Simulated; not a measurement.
All-electron atom: Th I in [Rn] 6d2 7s2 (the NIST ground configuration). Method: scalar-relativistic Kohn-Sham, LDA (Slater exchange, Perdew-Wang correlation), spin-polarised, spherical densities, point nucleus; open shells are filled with parallel spins first (spin-orbit coupling, left out, can overturn this in heavy ions); hard spherical wall at 3.5 bohr; computed with a radial shooting solver on a logarithmic mesh with Libxc functionals.

Unscreened Slater integrals over Kohn-Sham orbitals (cm^-1). They are taken over the spin-up orbitals. Empty in this configuration: 7p.

| integral | value |
|---|---|
| F0(7s,7s) | 88927 |
| F0(7s,6d) | 90680 |
| G2(7s,6d) | 28321 |
| F0(7s,6p) | 95818 |
| G1(7s,6p) | 15957 |
| F0(7s,6s) | 100820 |
| G0(7s,6s) | 9419.6 |
| F0(7s,7p) | 89624 |
| G1(7s,7p) | 52622 |
| F0(6d,6d) | 94109 |
| F2(6d,6d) | 55002 |
| F4(6d,6d) | 39349 |
| F0(6d,6p) | 99757 |
| F2(6d,6p) | 54700 |
| G1(6d,6p) | 61920 |
| G3(6d,6p) | 41006 |
| F0(6d,6s) | 104350 |
| G2(6d,6s) | 35142 |
| F0(6d,7p) | 91314 |
| F2(6d,7p) | 46087 |
| G1(6d,7p) | 16768 |
| G3(6d,7p) | 17667 |
| F0(6p,6p) | 108420 |
| F2(6p,6p) | 61154 |
| F0(6p,6s) | 115840 |
| G1(6p,6s) | 74497 |
| F0(6p,7p) | 97333 |
| F2(6p,7p) | 46572 |
| G0(6p,7p) | 9821.4 |
| G2(6p,7p) | 16044 |
| F0(6s,6s) | 126570 |
| F0(6s,7p) | 103220 |
| G1(6s,7p) | 20945 |
| F0(7p,7p) | 90766 |
| F2(7p,7p) | 45557 |

Derived for the open shells (J is the average intra-shell exchange parameter used in DFT+U). 6d: Racah B = F2/49 - 5 F4/441 = 676.4 cm^-1, C = 35 F4/441 = 3123 cm^-1, C/B = 4.62, F4/F2 = 0.715, J = (F2 + F4)/14 = 6739 cm^-1.

Time and hardware: the calculation behind this took 0.33 s (wall time) on one thread (processor not recorded).
